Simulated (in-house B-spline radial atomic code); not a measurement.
Spin-orbit splittings of orbital energies (j = l + 1/2 less j = l - 1/2) and ratios of mean radii (lower j over upper j) along the 46-electron series, configuration [Kr] 4d10. Computed with an all-electron radial atomic-structure program (B-spline basis): Dirac-Hartree-Fock, average of the configuration, finite nuclei.

For ions that NIST doesn't list, the configuration is carried over from the isoelectronic series.

| ion | Z | splitting of 2p (eV) | radius ratio of 2p | splitting of 4p (eV) | radius ratio of 4p | splitting of 4d (eV) | radius ratio of 4d |
| --- | --- | --- | --- | --- | --- | --- | --- |
| Rg65+ | 111 | 10308.7 | 0.70809 | 836.96 | 0.86488 | 146.47 | 0.96456 |
| Cn66+ | 112 | ? | ? | ? | ? | ? | ? |
| Fl68+ | 114 | 12025.1 | 0.686 | 986.86 | 0.85407 | 167.55 | 0.96252 |
| Mc69+ | 115 | 12661 | 0.67827 | 1042.44 | 0.85025 | 175.07 | 0.96183 |
| Lv70+ | 116 | 13331.8 | 0.67036 | 1101.06 | 0.84631 | 182.84 | 0.96112 |
| Ts71+ | 117 | ? | ? | ? | ? | ? | ? |
| Og72+ | 118 | 14789.7 | 0.65392 | 1228.42 | 0.83808 | 199.18 | 0.95968 |

(1) Fill in the row of Cn66+.

(2) Fill in the row of Ts71+.

(3) With what power of Z does the column «splitting of 2p (eV)» change over this range?

Answers

(1) splitting of 2p (eV): 10851; radius ratio of 2p: 0.7009; splitting of 4p (eV): 884.3; radius ratio of 4p: 0.86138; splitting of 4d (eV): 153.25; radius ratio of 4d: 0.96389.

(2) splitting of 2p (eV): 14040.6; radius ratio of 2p: 0.66224; splitting of 4p (eV): 1163; radius ratio of 4p: 0.84226; splitting of 4d (eV): 190.88; radius ratio of 4d: 0.96041.

(3) A fit of the logarithm of its size against log Z from Z = 111 to 118 has slope 5.90. An unscreened hydrogenic electron would give 4 at low Z; screening makes the apparent power larger near the neutral end, and relativity raises it again at high Z.

Timing: 7 timed runs behind this took 0.44 to 1 s of wall time each (median 0.66 s), on one thread (processor not recorded).
